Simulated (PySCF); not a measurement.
## Am(81+): ionisation energy

Am(81+) [Ne] 3s2 3p2 (3P) → Am(82+) [Ne] 3s2 3p1 (2P), as a difference of total energies. Computed with PySCF 2.14 in an uncontracted even-tempered set (16 s from 30 bohr⁻², ratio 2.5; 13 p from 38 bohr⁻², ratio 2.5; 4 d from 140 bohr⁻², ratio 2.7; 4 f from 220 bohr⁻², ratio 2.7), with the spin-free X2C one-electron Hamiltonian (Gaussian nucleus). Correlated levels: outer shells: 1s2 frozen; virtual orbitals above 40 to 60 times the deepest correlated orbital energy dropped. The calculations carry no spin-orbit coupling.

```json
{"method": "UHF", "ionisation energy (eV)": "11554.3"}
{"method": "MP2 (outer shells)", "ionisation energy (eV)": "11555.2"}
{"method": "SCS-MP2 (outer shells)", "ionisation energy (eV)": "11555.0"}
{"method": "CCSD (outer shells)", "ionisation energy (eV)": "11555.2"}
{"method": "CCSD(T) (outer shells)", "ionisation energy (eV)": "11555.2"}
```

Spin-orbit coupling is strong in these open shells (close to jj coupling). The scalar numbers leave it out and a first-order estimate fails, so it can dominate the gap to the real levels.

Breit and QED terms and the two-electron picture change are absent.

For comparison: 12400 ± 160 eV (theoretical estimate listed by NIST; NIST Atomic Spectra Database, ionization energies).
